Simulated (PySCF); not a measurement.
## Spinor energies of Es⁷⁹⁺ (einsteinium, charge +79)

Start: [Ar] 3d2; 3d3/2 filled at m_j = +1/2, +3/2. Calculated with PySCF 2.14 in an even-tempered Gaussian basis (15 s from 32 bohr⁻², ratio 2.8; 13 p from 42 bohr⁻², ratio 2.8; 8 d from 42 bohr⁻², ratio 2.8; 3 f from 130 bohr⁻², ratio 3): generalised Hartree-Fock with the X2C-1e Hamiltonian and a Gaussian nucleus; one run each with spin-orbit coupling (SO) switched off, then screened by Boettger's factors.

| spinor shell | electrons | ε, spin-free (eV) | ε, screened SO (eV) | weight of nominal j (screened SO) | rms radius, screened SO (bohr) |
| --- | --- | --- | --- | --- | --- |
| 1s1/2 | 2 | -146299.7 | -146168.7 | 1.000 | 0.0136 |
| 2s1/2 | 2 | -33754.9 | -33709.9 | 1.000 | 0.0548 |
| 2p1/2 | 2 | -28645.7 | -32856.2 | 1.000 | 0.0455 |
| 2p3/2 | 4 | -28645.7 | -27226.4 | 1.000 | 0.0557 |
| 3s1/2 | 2 | -13052.9 | -13038.8 | 1.000 | 0.136 |
| 3p1/2 | 2 | -11585.6 | -12703.5 | 1.000 | 0.128 |
| 3p3/2 | 4 | -11585.6 | -11194.2 | 1.000 | 0.146 |
| 3d3/2 | 2 | -10652.5 | -10821.8 | 1.000 | 0.123 |

```json
{"quantity": "E (hartree)", "spin-free": "-26097.97847", "screened SO": "-26247.30131"}
{"quantity": "M_J", "spin-free": "2", "screened SO": "2"}
{"quantity": "⟨J²⟩", "spin-free": "8.000", "screened SO": "6.001"}
{"quantity": "⟨L²⟩", "spin-free": "12.000", "screened SO": "10.158"}
{"quantity": "⟨S²⟩", "spin-free": "2.000", "screened SO": "1.684"}
```

Each row is a mean over spinors that exchange with the open shell spreads, by up to 51.796 eV (3p1/2).

Breit and QED terms are absent; they matter most for the inner s and p1/2 levels.

Densities and radii are taken from the X2C orbitals without a picture-change correction, which distorts them close to the nucleus.

Without spin-orbit coupling the j labels of p, d and f shells carry no meaning; the spin-free column gives the mean over the occupied spinors of each nl shell, and its ⟨J²⟩ belongs to a mixture of degenerate components.

Timing: of two timed runs behind this, the shorter took 7.9 s of wall time and the longer 16 s, on one thread of Arm Neoverse N1. The hosts were shared, so the times are rough. Work shared with other runs, such as the integrals, isn't counted.
